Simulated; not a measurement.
`[GeH3][SiH]1BO1` + `CN[SiH2]F` → `C[N]([GeH3])[SiH2]F` + `B1O[SiH2]1` at 500 K and 1 bar (cleavage of the Ge–Si bond).

Computed with an electronic-structure code on PBE0-D4/def2-TZVP structures; ΔE is electronic, products minus reactants. CCSD(T)/CBS adds triple-zeta CCSD(T) − MP2 to the extrapolated MP2 energy (def2 sets, frozen cores). For Ge outer-core shells are correlated without core-valence functions, which leaves a few kJ/mol of doubt a bond. Scalar relativity is left out up to krypton. One conformer a species, not always the lowest.

```tsv
species	CCSD(T)/CBS energy (Eh)	H − E (kJ/mol)	S (J/(mol·K))
`[GeH3][SiH]1BO1`	-2468.17523	171.7	404.0
`CN[SiH2]F`	-485.32263	236.7	372.4
`C[N]([GeH3])[SiH2]F`	-2562.63827	287.2	460.5
`B1O[SiH2]1`	-390.85529	113.1	301.7
```

H − E and S are ideal-gas, rigid-rotor, harmonic terms from PBE0-D4/def2-TZVP, for one conformer and one mirror image of each species. 1 Eh = 2625.50 kJ/mol, R = 8.31446 J/(mol·K).

By hand: ΔE, ΔH, ΔS and ΔG.

ΔE = (-2562.63827) + (-390.85529) − (-2468.17523) − (-485.32263) = 0.00430 Eh = 11.3 kJ/mol. Δ(H − E) = 287.2 + 113.1 − 171.7 − 236.7 = -8.1, so ΔH = 3.2 kJ/mol. ΔS = 460.5 + 301.7 − 404.0 − 372.4 = -14.2 J/(mol·K). ΔG = 3.2 − 500 × (-14.2)/1000 = 10.3 kJ/mol.

By hand: the equilibrium constant, and the temperature at which ΔG would vanish if ΔH and ΔS stayed fixed.

log₁₀ K = −ΔG/(RT ln 10) = -1.1. ΔH and −TΔS have one sign here, so there is no such temperature. One of them is within its doubt of zero, so this could turn.

TΔS isn't small against ΔH here. A doubt of 5 kJ/mol in ΔE shifts log₁₀ K by 0.5 here. Other conformers and mirror images would add mixing entropy, several J/(mol·K) or more a flexible species. Modes under 60 cm⁻¹, often nearly free rotors, make the harmonic entropy too high. These are equilibria of isolated gas molecules and say nothing of rates. Largest T1 diagnostic: 0.017 (customary marks: 0.02 for closed shells, 0.045 for open ones).

Wall-clock times of runs on species here (6 to 13 atoms): PBE0-D4/def2-TZVP relaxation (4 runs), 12 to 42 s each on 2 to 4 threads, plus one NVIDIA H100 GPU for one of the runs; PBE0-D4/def2-TZVP vibrational analysis (4 runs), 34 s to 3.2 min each on 2 to 4 threads, plus one NVIDIA H100 GPU for one of the runs. They ran on various AMD EPYC and Arm Neoverse processors (where recorded). Some hosts and some GPUs were shared, and the program was a development build.
